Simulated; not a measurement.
Values are calculated unless marked as measured or tabulated.
Nb III, 39 electrons, occupied as [Ar] 3d10 4s2 4p4 4d3 5d2 (not the ground configuration). Level of theory: Dirac Kohn-Sham, LDA (Slater exchange, Perdew-Wang correlation), spin-unpolarised, spherical densities, finite nucleus; open shells are shared between the two j in proportion to 2j + 1; Fermi nuclear charge, rms radius 4.324 fm (a radial shooting solver on a logarithmic mesh with Libxc functionals).

Normalised radial functions P(r) = r R(r) (large component), r in bohr:

r           4p3/2    4d5/2
0.001228   0.0005   0.0000
0.001921   0.0012   0.0000
0.002983   0.0028   0.0000
0.004669   0.0065   0.0001
0.00725    0.0148   0.0002
0.01135    0.0329   0.0006
0.01762    0.0690   0.0022
0.02758    0.1360   0.0074
0.04282    0.2350   0.0228
0.06702    0.3331   0.0645
0.1041     0.3114   0.1545
0.1629     0.0202   0.3018
0.2529    -0.4256   0.4187
0.3958    -0.4669   0.3070
0.6146     0.2422  -0.1440
0.962      0.9713  -0.6950
1.494      0.8191  -0.8382
2.338      0.2574  -0.4905
3.63       0.0258  -0.1307
5.682      0.0005  -0.0108
8.822      0.0000  -0.0002
13.81      0.0000  0.0000

4p3/2: eigenvalue -67.508 eV, 2 radial nodes at r = 0.166, 0.546 bohr, <r> = 1.25 bohr, 90 % of the charge inside 1.83 bohr. 4d5/2: eigenvalue -32.339 eV, 1 radial node at r = 0.548 bohr, <r> = 1.60 bohr, 90 % of the charge inside 2.44 bohr.

Cost: the calculation behind this took 0.06 s of wall time on one thread (processor not recorded).
